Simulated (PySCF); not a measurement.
How do the members of this family differ from one of them?

PySCF, wB97X-D/def2-SVPD, density fitting, gas phase; each molecule at its own PBE0-D3(BJ)/def2-SVP geometry, one conformer. Singlet excitations by full TDDFT with frozen cores and triplets by Tamm–Dancoff TDDFT. 

Reference: `[NH3]->[In]([Cl])([Cl])[Cl]`, with HOMO energy -10.67 eV, LUMO energy -0.39 eV, lowest singlet excitation 5.77 eV, lowest triplet excitation 5.46 eV, mean polarisability 87.2 au and dipole moment 6.09 D.

Changes against it:

```json
{"molecule": "C[Te](C)->[In]([Cl])([Cl])[Cl]", "change": "donor: NH3 to TeMe2", "Δ HOMO energy (eV)": "+0.98", "Δ LUMO energy (eV)": "-0.15", "Δ lowest singlet excitation (eV)": "-0.74", "Δ lowest triplet excitation (eV)": "-1.02", "Δ mean polarisability (au)": "+56.4", "Δ dipole moment (D)": "+1.38"}
{"molecule": "[SH2]->[In]([Cl])([Cl])[Cl]", "change": "donor: NH3 to H2S", "Δ HOMO energy (eV)": "-0.22", "Δ LUMO energy (eV)": "-0.43", "Δ lowest singlet excitation (eV)": "-0.21", "Δ lowest triplet excitation (eV)": "-0.22", "Δ mean polarisability (au)": "+12.2", "Δ dipole moment (D)": "-1.65"}
{"molecule": "[PH3]->[In]([Cl])([Cl])[Cl]", "change": "donor: NH3 to PH3", "Δ HOMO energy (eV)": "-0.03", "Δ LUMO energy (eV)": "-0.18", "Δ lowest singlet excitation (eV)": "-0.12", "Δ lowest triplet excitation (eV)": "-0.12", "Δ mean polarisability (au)": "+18.3", "Δ dipole moment (D)": "-0.04"}
{"molecule": "C[N](C)(C)->[In]([Cl])([Cl])[Cl]", "change": "donor: NH3 to NMe3", "Δ HOMO energy (eV)": "+0.06", "Δ LUMO energy (eV)": "+0.14", "Δ lowest singlet excitation (eV)": "+0.04", "Δ lowest triplet excitation (eV)": "+0.04", "Δ mean polarisability (au)": "+32.6", "Δ dipole moment (D)": "+0.11"}
```

Rows whose labels were lost:

| row | Δ HOMO energy (eV) | Δ LUMO energy (eV) | Δ lowest singlet excitation (eV) | Δ lowest triplet excitation (eV) | Δ mean polarisability (au) | Δ dipole moment (D) |
| --- | --- | --- | --- | --- | --- | --- |
| P | -0.35 | -0.49 | -0.19 | -0.24 | -4.1 | -2.46 |
| Q | +0.02 | -0.29 | -0.17 | -0.18 | +23.9 | -0.29 |

Task: Which row belongs to which of `[OH2]->[In]([Cl])([Cl])[Cl]` (donor: NH3 to H2O) and `[Cl][In]([Cl])([Cl])<-[AsH3]` (donor: NH3 to AsH3)?

Result: P = `[OH2]->[In]([Cl])([Cl])[Cl]` and Q = `[Cl][In]([Cl])([Cl])<-[AsH3]`. P and Q are told apart most clearly by the mean polarisability (-4.1 against +23.9 au); P lies nearest to the labelled row of `[SH2]->[In]([Cl])([Cl])[Cl]`; Q comes close to the labelled row of `[PH3]->[In]([Cl])([Cl])[Cl]` in every column.

Cost: 7 timed runs behind this (TDDFT wB97X-D/def2-SVPD; inputs of 7 to 17 atoms) took 16 s to 9 min of wall time each (median 2.1 min), on one thread of Arm Neoverse V1 (where recorded). Some hosts were shared with other jobs, which can slow a run.
